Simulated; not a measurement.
Wavefunction ladder for `[SiH3]CBS`

```json
{"atom": "Si1", "x (Å)": "0.9467", "y (Å)": "-0.1075", "z (Å)": "1.1518"}
{"atom": "C2", "x (Å)": "0.2346", "y (Å)": "0.6725", "z (Å)": "-0.4121"}
{"atom": "B3", "x (Å)": "-1.2464", "y (Å)": "0.2517", "z (Å)": "-0.5597"}
{"atom": "S4", "x (Å)": "-1.8183", "y (Å)": "-1.1823", "z (Å)": "-1.4502"}
{"atom": "H5", "x (Å)": "1.0103", "y (Å)": "-1.5846", "z (Å)": "0.9979"}
{"atom": "H6", "x (Å)": "2.3205", "y (Å)": "0.4082", "z (Å)": "1.3949"}
{"atom": "H7", "x (Å)": "0.1027", "y (Å)": "0.2137", "z (Å)": "2.3322"}
{"atom": "H8", "x (Å)": "0.8758", "y (Å)": "0.3487", "z (Å)": "-1.2378"}
{"atom": "H9", "x (Å)": "0.3383", "y (Å)": "1.7544", "z (Å)": "-0.2825"}
{"atom": "H10", "x (Å)": "-2.1265", "y (Å)": "0.8493", "z (Å)": "-0.0126"}
{"atom": "H11", "x (Å)": "-0.6378", "y (Å)": "-1.6240", "z (Å)": "-1.9218"}
```

Charge 0, multiplicity 1. Geometry: relaxed with PBE0-D4/def2-TZVP. It is one conformer, not always the lowest. Frozen core, restricted reference. CBS rows extrapolate triple and quadruple zeta; past MP2 they add the triple-zeta difference.

| basis | HF (Eh) | MP2 corr. |
| --- | --- | --- |
| def2-SVP | -752.86123 | -0.46555 |
| def2-TZVPP | -753.17178 | -0.58604 |
| def2-QZVPP | -753.19505 | -0.62800 |

Task: Estimate the CCSD correlation energy and the (T) correction in each basis where they were run (hartree).

Result: 
```
     basis  CCSD corr.       (T)
  def2-SVP    -0.52835  -0.01585
def2-TZVPP    -0.64642  -0.02657
 CBS(def2)    -0.71947     as TZ
```

Wall-clock times of runs on this molecule (11 atoms): PBE0-D4/def2-SVP single point, 1.4 s; PBE0-D4/def2-TZVPP single point, 4.9 s; PBE0-D4/def2-QZVPP single point, 15 s; MP2/def2-QZVPP single point, 34 s; PBE0-D4/def2-TZVP relaxation, 56 s; PBE0-D4/def2-TZVP vibrational analysis, 3.5 min. They ran on 2 threads of Arm Neoverse V1. The hosts were shared, and the program was a development build.
